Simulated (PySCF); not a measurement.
Choosing a molecule for a target property.

Each SMILES stands for a single optimised conformer of the isolated species, non-relativistic unless stated; the electronic structure was computed with PySCF and density fitting.

The conformers computed, where there is a choice (atom-mapped SMILES and torsion angles):
- `[CH3:1][CH2:2][CH2:3][CH2:4][F:5]`: C1–C2–C3–C4 178°, C2–C3–C4–F5 -61°
- `[CH2:1]=[CH:2][CH2:3][B:4]([CH3:5])[c:6]1[cH:7][cH:8][cH:9][o:10]1`: C1–C2–C3–B4 -91°, C2–C3–B4–C5 -83°, C3–B4–C6–C7 -174°
- `[CH2:1]=[CH:2][CH2:3][GeH2:4][SH:5]`: C1–C2–C3–Ge4 -99°, C2–C3–Ge4–S5 58°, H–S5–Ge4–C3 -41°

The conformers of `COB(CC(=O)O[SiH3])OC` and `c1coc(B2CCCC2)c1` aren't listed.

(1) Wanted: vertical ionisation energy between 10 eV and 11 eV (ΔSCF CAM-B3LYP/def2-SVPD) and HOMO energy below -9 eV (CAM-B3LYP/def2-SVPD), at PBE0-D3(BJ)/def2-SVP geometries. Which candidate meets both?
A. `C=CCB(C)c1ccco1`
B. `C=C[CH2][GeH2][SH]`
C. `C(C(=O)O[SiH3])B(OC)OC`
D. `c1coc(B2CCCC2)c1`
E. `CCCCF`

(2) Wanted: lowest singlet excitation above 5.5 eV (TDDFT CAM-B3LYP/def2-SVPD) and HOMO–LUMO gap above 11 eV (CAM-B3LYP/def2-SVPD), at PBE0-D3(BJ)/def2-SVP geometries. Which candidate meets both?
A. `C(B(c1occc1)C)C=C`
B. `CCCCF`
C. `COB(CC(=O)O[SiH3])OC`
D. `c1ccc(o1)B1CCCC1`

Answers

(1) C. Computed values:
```
               species  vertical ionisation energy  HOMO energy
       C=CCB(C)c1ccco1                     8.64 eV     -8.02 eV
      c1coc(B2CCCC2)c1                     8.82 eV     -8.14 eV
    C=C[CH2][GeH2][SH]                     9.16 eV     -8.38 eV
C(C(=O)O[SiH3])B(OC)OC                    10.32 eV     -9.60 eV
                 CCCCF                    11.52 eV    -10.59 eV
```

(2) B. Computed values:
```
             species  lowest singlet excitation  HOMO–LUMO gap
   C(B(c1occc1)C)C=C                    4.88 eV        7.71 eV
    c1ccc(o1)B1CCCC1                    5.15 eV        7.90 eV
COB(CC(=O)O[SiH3])OC                    5.88 eV       10.31 eV
               CCCCF                    8.93 eV       12.00 eV
```

Cost: 5 timed runs behind this (TDDFT CAM-B3LYP/def2-SVPD; inputs of 13 to 21 atoms) took 1.9 to 23 min of wall time each (median 4.8 min), on one thread of Arm Neoverse N1 or Arm Neoverse V2 (where recorded). Some hosts were shared with other jobs.
